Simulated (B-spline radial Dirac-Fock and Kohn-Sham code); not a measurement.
# Ionisation of each subshell: Fm³¹⁺

System: fermium as Fm³¹⁺, [Xe] 4f14 5d1; nuclear rms radius 5.8852 fm (A = 257).

The computed values come from a radial finite-basis atomic code: ΔSCF Dirac-Fock with Breit, self-energy and vacuum polarisation, finite nucleus, configuration average. The model has no electron correlation. Energies are counted from the vacuum level.

All terms are in eV, carry their sign (relaxation lowers the binding energy) and add up to the binding energy; ⟨r⟩ is the mean radius of the orbital in the initial state.

```
subshell  −ε (Koopmans)  relaxation    Gaunt  retardation  self-energy  vacuum polarisation  binding energy  ⟨r⟩ (bohr)
       K       143957.4      -97.22  -716.07        70.01      -483.80               137.63        142868.0       0.012
      L1        28729.4      -51.99   -91.72         7.43       -84.08                23.44         28532.5       0.049
      L2        27795.2      -58.45  -152.69        13.33       -11.23                 3.76         27589.9       0.040
      L3        21942.4      -50.54   -92.07        22.98        -7.85                -0.66         21814.3       0.051
      M1         8204.3      -24.29   -19.32         1.68       -19.80                 5.58          8148.1       0.129
      M2         7777.4      -26.05   -31.53         2.23        -3.19                 1.00          7719.9       0.121
      M3         6384.0      -21.96   -18.60         4.87        -2.17                -0.21          6345.9       0.141
      M4         5726.2      -25.75   -14.21         1.48         1.15                -0.24          5688.6       0.121
      M5         5460.1      -24.46   -10.18         1.60         0.50                -0.22          5427.3       0.127
      N1         2876.0       -6.74    -5.10         0.48        -5.50                 1.56          2860.7       0.277
      N2         2676.5       -7.00    -8.19         0.58        -0.79                 0.27          2661.4       0.274
      N3         2288.7       -5.31    -4.53         1.30        -0.52                -0.07          2279.6       0.311
      N4         1974.6       -5.80    -2.94         0.29         0.36                -0.08          1966.4       0.304
      N5         1904.7       -5.33    -1.93         0.33         0.19                -0.07          1897.9       0.314
      N6         1495.4       -6.36    -0.59        -0.03         0.34                -0.06          1488.7       0.295
      N7         1475.9       -6.09    -0.11        -0.02         0.27                -0.06          1469.9       0.300
      O1         1286.9       -0.87    -1.63         0.16        -1.69                 0.48          1283.4       0.540
      O2         1193.7       -0.91    -2.45         0.17        -0.23                 0.08          1190.3       0.549
      O3         1074.6       -0.66    -1.39         0.42        -0.15                -0.03          1072.7       0.606
    O4,5          932.9       -0.55    -0.67         0.11         0.09                -0.02           931.8       0.644
```

For the deepest level, K (1s), the Breit terms make up -0.452 % of the binding energy, QED -0.242 % and orbital relaxation -0.068 %.

Spin-orbit splittings: 2p 5775.7 eV, 3p 1374.0 eV, 3d 261.3 eV, 4p 381.8 eV, 4d 68.54 eV, 4f 18.76 eV, 5p 117.6 eV.

Going to the tabulated ground configuration of the next ion removes an electron from O4,5 (5d), computed at 931.8 eV. NIST lists 944 ± 4 eV as the ionisation energy of this species (theoretical), +12.17 eV from the computed value. Where a p, d or f shell is open in either ion the computed value averages over both j values and all terms, while the table refers to the lowest levels; that difference holds spin-orbit splitting (largest in heavy or highly charged ions), term energies where several electrons share open shells, and correlation, and it can reach 10 % or more.
